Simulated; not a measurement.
Species: C2H4F2O, charge 0, singlet. C2H4F2O (2,2-difluoroethanol, SMILES C(F)(CO)F).
B3LYP-D3(BJ)/def2-TZVP minimum from the program:
```xyz
9

O     -1.4549     0.7351     0.9606
C     -0.9006    -0.3610     0.2571
C      0.5690    -0.0695     0.0593
F      1.1795    -1.1908    -0.4353
F      0.7435     0.9259    -0.8560
H     -2.4132     0.6549     0.9665
H     -1.3544    -0.4993    -0.7301
H     -0.9853    -1.2960     0.8223
H      1.0746     0.2265     0.9807
```
Charge 0, spin multiplicity 1.

Atomisation energy term by term, kcal/mol (programs: the program). UHF or UKS for unpaired electrons; spin-orbit terms are left out. Correlated methods leave the cores frozen. Rows without X2C or -DK are non-relativistic. CBS(X,Y): correlation extrapolated as X^-3, Hartree-Fock from the larger set. A bracket is a step between two methods taken in the basis named. 'core' is core correlation in cc-pwCVTZ, 'X2C' scalar relativity in cc-pVTZ-DK, both at CCSD(T). For partners of very few electrons the exact lower level stands in for a higher one.

```
term                                                basis  kcal/mol
-----------------------  --------------------------------  --------
Hartree-Fock                                      cc-pVQZ    582.82
CCSD correlation                     CBS(cc-pVTZ,cc-pVQZ)    233.29
(T)                                  CBS(cc-pVTZ,cc-pVQZ)     16.31
CCSDT(Q) - CCSD(T)                                cc-pVDZ      0.88
core correlation                                cc-pwCVTZ      2.61
scalar relativity                         X2C, cc-pVTZ-DK     -0.99
minus zero-point energy  B3LYP-D3(BJ)/def2-TZVP, harmonic    -40.77
sum: D0                                                       794.1
```
